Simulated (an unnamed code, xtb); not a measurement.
Species: MnCl, net charge 0, septet state. SMILES: [Cl][Mn]

Atoms: Mn1, Cl2. Bonds: Mn1-Cl2.

Optimised bond lengths (Å) and angles (degrees) at several levels: GFN1-xTB with xtb; HF/def2-TZVP with the unnamed code; SVWN5/def2-TZVP with the unnamed code; r2SCAN/def2-TZVP with the unnamed code; MP2/def2-TZVP with the unnamed code.

```json
[
 {"coordinate": "Mn1-Cl2", "GFN1-xTB": "2.176", "HF/def2-TZVP": "2.318", "SVWN5/def2-TZVP": "2.180", "r2SCAN/def2-TZVP": "2.229", "MP2/def2-TZVP": "2.270"}
]
```
